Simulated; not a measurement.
The gradient vanishes at this geometry of digermane (point group D3h).

```xyz
8

Ge    -1.1992     0.1189    -0.0205
Ge     1.1992    -0.1188     0.0206
H     -1.7997    -0.7258    -1.1425
H     -1.5866     1.5781    -0.2522
H     -1.8031    -0.3379     1.3061
H      1.6598    -1.0697    -1.0826
H      1.6566    -0.6796     1.3657
H      1.8730     1.2350    -0.1942
```
Charge 0, spin multiplicity 1.

Question: Is this stationary point a minimum or a saddle point for frozen-core MP2/def2-TZVP, restricted? Give the evidence from the Hessian.

Answer: First-order saddle, 115i cm⁻¹. Harmonic wavenumbers (cm⁻¹): 115i, 284, 408, 408, 572, 572 (the lowest ones). The lowest imaginary mode is the torsion about the Ge–Ge bond: all six hydrogens move equally, the two GeH₃ groups turning against each other. Stepping along it and relaxing lowers the energy by 3.24 kJ/mol: the bonds are kept (that point against this one: another conformation, staggered against eclipsed), and the point group is then D3d (minimum).
